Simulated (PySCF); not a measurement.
## How good is the calculation?

Atom-mapped SMILES (the numbers label the heavy atoms): `[O:1]=[CH:2][c:3]1[cH:4][cH:5][cH:6][o:7]1`; H(Xn) means a hydrogen on atom n.

Published estimates (parent shift plus substituent increments) and measurements: δ ¹H H(C6) 7.73; H(C4) 7.30; H(C5) 6.63 ppm (estimated from measurements, as parent shift plus tabulated substituent increment; solution, not stated per compound (mostly CDCl3 or CCl4); Pretsch, Buehlmann, Badertscher, Structure Determination of Organic Compounds, 4th ed. (2009)).
δ ¹⁷O O1 530.7; O7 238.1 ppm (measured; liquid, neat, 295 K; 17O NMR survey of organic solvents and oxofluorinated compounds, PMC5915748).

Computed data (PySCF): shielding tensors at PBE0/pcSseg-1 (GIAO), GFN2-xTB geometry. No solvent, no relativistic terms, one conformer.

Question: How close does the calculation come?

Answer: 
Reference values: estimated from measurements, as parent shift plus tabulated substituent increment (solution, not stated per compound (mostly CDCl3 or CCl4); Pretsch, Buehlmann, Badertscher, Structure Determination of Organic Compounds, 4th ed. (2009)).
```
atoms  quantity  reference  computed  computed, scaled
H(C6)      δ ¹H       7.73      7.69              7.36
H(C4)      δ ¹H       7.30      7.74              7.40
H(C5)      δ ¹H       6.63      6.91              6.62
```

Reference values: measured (liquid, neat, 295 K; 17O NMR survey of organic solvents and oxofluorinated compounds, PMC5915748).
```
atoms                 quantity  reference  computed  computed, scaled
   O1  δ ¹⁷O vs D2O (external)      530.7         –             536.7
   O7  δ ¹⁷O vs D2O (external)      238.1         –             241.4
```

Computed shifts are σ(ref) − σ with the named reference compound (TMS for H and C) calculated as an isolated molecule at the same level. The measured values may be among those fitted. Empirical linear scaling, fitted to shifts measured mostly in CDCl3 for H and C (δ vs TMS): ¹H (scatter 0.16 ppm rms, 0.17 ppm with the 2 outliers that the fit left out); ¹⁷O (scatter 11.6 ppm rms vs liquid water, solution or neat liquid). A few per cent of atoms miss by over 2 rms, more outside the fitted compound classes.

Question: How far are the unscaled ¹H shifts from the references?

Answer: Mean signed difference +0.23 ppm, mean absolute 0.25 ppm over 3 comparisons; the largest is +0.44 ppm at H(C4) (hydrogen on an aromatic CH).

The PBE0/pcSseg-1 NMR shielding run behind this (11 atoms in its input) took 9 s of wall time on one thread (processor not recorded).
